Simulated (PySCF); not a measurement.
Geometries of 3 isomers of C6H9N, from PBE0-D3(BJ)/def2-SVP geometry optimisation, gas phase in PySCF 2.14.0. One conformer each, no zero-point energy, no frequencies.

Question: Which is lowest in electronic energy at this level?
A.
```xyz
16
angstrom
C     -2.724    0.430    0.774
C     -1.863    0.042   -0.152
C     -1.474   -0.899   -1.189
C     -0.556    0.270   -0.792
C      0.677   -0.011   -0.029
N      1.725    0.685   -0.155
C      2.873    0.343    0.633
H     -3.664   -0.106    0.934
H     -2.521    1.303    1.402
H     -1.164   -1.909   -0.894
H     -1.950   -0.843   -2.173
H     -0.460    1.099   -1.500
H      0.620   -0.874    0.672
H      3.162    1.203    1.259
H      3.731    0.143   -0.029
H      2.725   -0.537    1.292
```
B.
```xyz
16
angstrom
N      2.094   -0.796   -0.361
C      0.733   -0.304   -0.458
C     -0.235   -1.308    0.110
C     -1.467   -0.936    0.496
C     -1.875    0.467    0.432
C     -0.956    1.433    0.266
C      0.500    1.076    0.167
H      2.738   -0.143   -0.803
H      2.369   -0.849    0.620
H      0.497   -0.227   -1.541
H      0.084   -2.354    0.119
H     -2.186   -1.681    0.847
H     -2.931    0.718    0.557
H     -1.248    2.487    0.271
H      0.931    1.074    1.191
H      1.061    1.839   -0.396
```
C.
```xyz
16
angstrom
C     -2.157    2.370    0.478
C     -1.382    1.332    0.318
C     -0.586    0.289    0.160
C     -1.090   -1.098   -0.116
C      0.867    0.490    0.260
N      1.677   -0.478    0.124
C      3.081   -0.218    0.235
H     -2.535    2.653    1.467
H     -2.459    2.993   -0.372
H     -0.663   -1.471   -1.059
H     -2.186   -1.124   -0.174
H     -0.747   -1.784    0.672
H      1.206    1.527    0.459
H      3.333    0.845    0.423
H      3.592   -0.542   -0.687
H      3.506   -0.828    1.050
```

Answer: B. That is `N[C@H]1C=CC=CC1`, 28.9 kcal/mol below the next.

| SMILES | atoms numbered as above | E (Eh) | relative (kcal/mol) | relative (kJ/mol) | dipole (D) |
| --- | --- | --- | --- | --- | --- |
| N[C@H]1C=CC=CC1 | [NH2:1][C@H:2]1[CH:3]=[CH:4][CH:5]=[CH:6][CH2:7]1 | -288.22865 | 0.0 | 0.0 | 1.36 |
| C=C=C(C)/C=N/C | [CH2:1]=[C:2]=[C:3]([CH3:4])/[CH:5]=[N:6]/[CH3:7] | -288.18264 | 28.9 | 120.8 | 1.12 |
| C=C1C[C@@H]1/C=N/C | [CH2:1]=[C:2]1[CH2:3][C@@H:4]1/[CH:5]=[N:6]/[CH3:7] | -288.17286 | 35.0 | 146.5 | 1.36 |

As drawn, the lowest has an N–H bond, which the highest lacks; the highest has a three-membered ring and a C=N bond, which the lowest lacks.

Cost: 3 timed runs behind this (PBE0-D3(BJ)/def2-SVP geometry optimisation; inputs of 16 atoms) took 52 to 81 s of wall time each, on one thread of Arm Neoverse N1 (where recorded). Some hosts were shared with other jobs, which can slow a run.
